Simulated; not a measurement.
Polarisabilities and homonuclear dispersion coefficients (atomic units). Code: a radial shooting solver on a logarithmic mesh with Libxc functionals. Model: scalar-relativistic Kohn-Sham, exchange-only LDA, spin-polarised, spherical densities, finite nucleus; open shells are filled with parallel spins first (spin-orbit coupling, left out, can overturn this in heavy ions); Fermi nuclear charge, rms radius of each element as measured or else 0.836 A^(1/3) + 0.57 fm. Response by self-consistent Sternheimer equations with the Hartree and adiabatic exchange-only LDA kernel, the relativistic mass of each level held fixed and spin-orbit coupling left out. For heavy and open-shell atoms this level of theory can miss by tens of per cent. "Uncoupled" leaves out the induced potential. Quadrupole and octupole values are given only where no p, d or f shell is open.

[
 {"species": "Eu", "configuration": "[Xe] 4f7 6s2", "alpha1 (bohr^3)": "188.6", "alpha1, uncoupled": "368.0", "C6": "3022", "recommended alpha1": "184 +/- 20"},
 {"species": "Tm2+", "configuration": "[Xe] 4f13", "alpha1 (bohr^3)": "8.535", "alpha1, uncoupled": "22.24", "C6": "40.63", "recommended alpha1": "-"},
 {"species": "B", "configuration": "[He] 2s2 2p1", "alpha1 (bohr^3)": "27.68", "alpha1, uncoupled": "39.99", "C6": "140.5", "recommended alpha1": "20.5 +/- 0.1"},
 {"species": "Lu", "configuration": "[Xe] 4f14 5d1 6s2", "alpha1 (bohr^3)": "229.6", "alpha1, uncoupled": "428.7", "C6": "1981", "recommended alpha1": "137 +/- 7"},
 {"species": "Nd", "configuration": "[Xe] 4f4 6s2", "alpha1 (bohr^3)": "210.9", "alpha1, uncoupled": "578.6", "C6": "3593", "recommended alpha1": "208 +/- 20"}
]

Recommended values: Schwerdtfeger and Nagle, table of static dipole polarisabilities (2023 update), measured or computed.

Cost: 5 timed runs behind this took 0.44 to 3.6 s of wall time each (median 3.1 s), on one thread (processor not recorded).
